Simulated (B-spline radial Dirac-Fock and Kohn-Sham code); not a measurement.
The M5-N45N45 Auger spectrum of Hs

System: atomic hassium, [Rn] 5f14 6d6 7s2 (predicted ground configuration).

The computed values come from a radial B-spline solver: Dirac-Fock energy differences between relaxed states, corrected for Breit and QED terms. The two-hole levels come from diagonalising the Coulomb interaction among the jj configurations; intensities are independent-particle Coulomb rates. Kinetic energies are from the vacuum level. Electron correlation is not included. Open outer shells are spectators and are not coupled to the holes.

```csv
kinetic energy (eV),J,leading jj holes (weight),leading LS term (weight),intensity (%)
2636.8,0,N4N4 (1.00),³P0 (0.55),0.1
2651.7,2,N4N4 (1.00),³F2 (0.64),0.5
2745.8,4,N4N5 (1.00),¹G4 (0.83),21.4
2746.7,1,N4N5 (1.00),³P1 (1.00),6.4
2749.2,2,N4N5 (1.00),³P2 (0.51),10.1
2755.2,3,N4N5 (1.00),³F3 (1.00),10.5
2835.9,0,N5N5 (1.00),¹S0 (0.55),5.6
2848.6,2,N5N5 (1.00),¹D2 (0.48),18.8
2853.8,4,N5N5 (1.00),³F4 (0.83),26.6
```

The strongest line, by its leading LS label ³F4, lies at 2853.8 eV. The mean weight of the leading component is 1.00 in jj and 0.71 in LS coupling, so jj labels describe these levels better.
